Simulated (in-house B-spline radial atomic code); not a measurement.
Whole-atom quantities along the 101-electron series, configuration 1s2 2s2 2p6 3s2 3p6 3d10 4s2 4p6 4d10 4f14 5s2 5p6 5d10 5f14 6s2 6p6 6d3/2(1). Breit and QED terms are first order and not part of the total energy; the density at the nucleus is averaged over the nuclear charge. Computed with a radial B-spline atomic code at the basis-set limit: Dirac-Hartree-Fock, jj configuration that fills j = l - 1/2 first, finite nuclei.

For ions that NIST doesn't list, the configuration is carried over from the isoelectronic series.

```json
{"ion": "Db4+", "Z": "105", "E/Z² (Eh)": "-3.6005", "Σ<r²> (bohr²)": "44.13", "n(0)/Z³ (bohr⁻³)": "13.726", "Lamb diamagnetic shielding (ppm)": "18007.4", "repulsion over attraction": "0.12899", "Breit energy (eV)": "1628.91", "vacuum polarisation (eV)": "-497.74"}
{"ion": "Sg5+", "Z": "106", "E/Z² (Eh)": "-3.624", "Σ<r²> (bohr²)": "40.827", "n(0)/Z³ (bohr⁻³)": "14.537", "Lamb diamagnetic shielding (ppm)": "18359.9", "repulsion over attraction": "0.12771", "Breit energy (eV)": "1689.64", "vacuum polarisation (eV)": "-531.25"}
{"ion": "Bh6+", "Z": "107", "E/Z² (Eh)": "-3.6477", "Σ<r²> (bohr²)": "38.042", "n(0)/Z³ (bohr⁻³)": "15.406", "Lamb diamagnetic shielding (ppm)": "18720.6", "repulsion over attraction": "0.12641", "Breit energy (eV)": "1752.41", "vacuum polarisation (eV)": "-567.19"}
{"ion": "Hs7+", "Z": "108", "E/Z² (Eh)": "-3.6718", "Σ<r²> (bohr²)": "35.635", "n(0)/Z³ (bohr⁻³)": "16.37", "Lamb diamagnetic shielding (ppm)": "19090.6", "repulsion over attraction": "0.12507", "Breit energy (eV)": "1817.34", "vacuum polarisation (eV)": "-605.93"}
{"ion": "Mt8+", "Z": "109", "E/Z² (Eh)": "?", "Σ<r²> (bohr²)": "?", "n(0)/Z³ (bohr⁻³)": "?", "Lamb diamagnetic shielding (ppm)": "?", "repulsion over attraction": "?", "Breit energy (eV)": "?", "vacuum polarisation (eV)": "?"}
{"ion": "Ds9+", "Z": "110", "E/Z² (Eh)": "-3.7205", "Σ<r²> (bohr²)": "31.636", "n(0)/Z³ (bohr⁻³)": "18.259", "Lamb diamagnetic shielding (ppm)": "19855.6", "repulsion over attraction": "0.12233", "Breit energy (eV)": "1953.65", "vacuum polarisation (eV)": "-690.73"}
{"ion": "Rg10+", "Z": "111", "E/Z² (Eh)": "?", "Σ<r²> (bohr²)": "?", "n(0)/Z³ (bohr⁻³)": "?", "Lamb diamagnetic shielding (ppm)": "?", "repulsion over attraction": "?", "Breit energy (eV)": "?", "vacuum polarisation (eV)": "?"}
{"ion": "Cn11+", "Z": "112", "E/Z² (Eh)": "-3.7706", "Σ<r²> (bohr²)": "28.414", "n(0)/Z³ (bohr⁻³)": "20.613", "Lamb diamagnetic shielding (ppm)": "20665.2", "repulsion over attraction": "0.11947", "Breit energy (eV)": "2099.77", "vacuum polarisation (eV)": "-789.69"}
{"ion": "Fl13+", "Z": "114", "E/Z² (Eh)": "-3.8221", "Σ<r²> (bohr²)": "25.741", "n(0)/Z³ (bohr⁻³)": "23.289", "Lamb diamagnetic shielding (ppm)": "21522.2", "repulsion over attraction": "0.11654", "Breit energy (eV)": "2256.38", "vacuum polarisation (eV)": "-903.99"}
{"ion": "Mc14+", "Z": "115", "E/Z² (Eh)": "-3.8484", "Σ<r²> (bohr²)": "24.565", "n(0)/Z³ (bohr⁻³)": "24.843", "Lamb diamagnetic shielding (ppm)": "21971.8", "repulsion over attraction": "0.11503", "Breit energy (eV)": "2339.04", "vacuum polarisation (eV)": "-968.29"}
{"ion": "Lv15+", "Z": "116", "E/Z² (Eh)": "-3.8752", "Σ<r²> (bohr²)": "23.479", "n(0)/Z³ (bohr⁻³)": "26.439", "Lamb diamagnetic shielding (ppm)": "22434.5", "repulsion over attraction": "0.11352", "Breit energy (eV)": "2424.63", "vacuum polarisation (eV)": "-1037.05"}
{"ion": "Ts16+", "Z": "117", "E/Z² (Eh)": "?", "Σ<r²> (bohr²)": "?", "n(0)/Z³ (bohr⁻³)": "?", "Lamb diamagnetic shielding (ppm)": "?", "repulsion over attraction": "?", "Breit energy (eV)": "?", "vacuum polarisation (eV)": "?"}
{"ion": "Og17+", "Z": "118", "E/Z² (Eh)": "-3.9301", "Σ<r²> (bohr²)": "21.534", "n(0)/Z³ (bohr⁻³)": "30.135", "Lamb diamagnetic shielding (ppm)": "23409.6", "repulsion over attraction": "0.11042", "Breit energy (eV)": "2605.74", "vacuum polarisation (eV)": "-1192.28"}
```

**Question.** Fill in the row of Mt8+.

**Answer.** E/Z² (Eh): -3.696; Σ<r²> (bohr²): 33.519; n(0)/Z³ (bohr⁻³): 17.259; Lamb diamagnetic shielding (ppm): 19467.8; repulsion over attraction: 0.12371; Breit energy (eV): 1884.32; vacuum polarisation (eV): -646.7.

**Question.** Fill in the row of Rg10+.

**Answer.** E/Z² (Eh): -3.7454; Σ<r²> (bohr²): 29.945; n(0)/Z³ (bohr⁻³): 19.422; Lamb diamagnetic shielding (ppm): 20255.2; repulsion over attraction: 0.12091; Breit energy (eV): 2025.49; vacuum polarisation (eV): -738.58.

**Question.** Fill in the row of Ts16+.

**Answer.** E/Z² (Eh): -3.9024; Σ<r²> (bohr²): 22.471; n(0)/Z³ (bohr⁻³): 28.216; Lamb diamagnetic shielding (ppm): 22913.7; repulsion over attraction: 0.11198; Breit energy (eV): 2513.5; vacuum polarisation (eV): -1111.67.

**Question.** With what power of Z does the column «vacuum polarisation (eV)» change over this range?

**Answer.** A fit of the logarithm of its size against log Z from Z = 105 to 118 has slope 7.48.

Cost: 13 timed runs behind this took 1.1 to 2 s of wall time each (median 1.7 s), on one thread (processor not recorded).
